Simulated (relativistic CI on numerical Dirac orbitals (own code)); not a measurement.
## Radial parameters of Ac⁷⁷⁺

Method of calculation: Dirac-Coulomb-Breit CI, separate exchange-only KLI orbitals for each configuration, a model potential for QED, unscaled Slater integrals (own radial code, finite nucleus).

Slater integrals F^k, G^k are unscaled and averaged over j, outside the closed core [Ne]; ζ comes from projecting the Hamiltonian with its Breit term on Σ l·s of the shell.

- 3s3p: G^1(3s,3p) = 868260, ζ(3p) = 4.8628e+06 cm⁻¹; <r>(3s) = 0.1429, <r^2>(3s) = 0.02347, <r>(3p) = 0.1424, <r^2>(3p) = 0.0236 (bohr units).
- 3p²: F^2(3p,3p) = 675400, ζ(3p) = 4.8631e+06 cm⁻¹; <r>(3p) = 0.1424, <r^2>(3p) = 0.02363 (bohr units).
- 3s3d: G^2(3s,3d) = 560600, ζ(3d) = 628790 cm⁻¹; <r>(3s) = 0.143, <r^2>(3s) = 0.02348, <r>(3d) = 0.1273, <r^2>(3d) = 0.01866 (bohr units).

Averages of the first 10 configurations, taken without configuration mixing, which lowers the lowest level and can move excited configurations by several eV; other configurations of the list can lie among them:

```
Configuration  Parity  States  Average energy above the lowest level (eV)
          3s²    even       1                                         4.4
         3s3p     odd      12                                       811.6
          3p²    even      15                                      1649.0
         3s3d    even      20                                      1487.9
          3d²    even      45                                      2987.1
         3p3d     odd      60                                      2312.2
         3p4s     odd      12                                      5907.6
         3d4s    even      20                                      6568.4
         3s4s    even       4                                      5079.3
         3s4p     odd      12                                      5419.8
```

The run behind this took 1.1 s on one thread (processor not recorded).
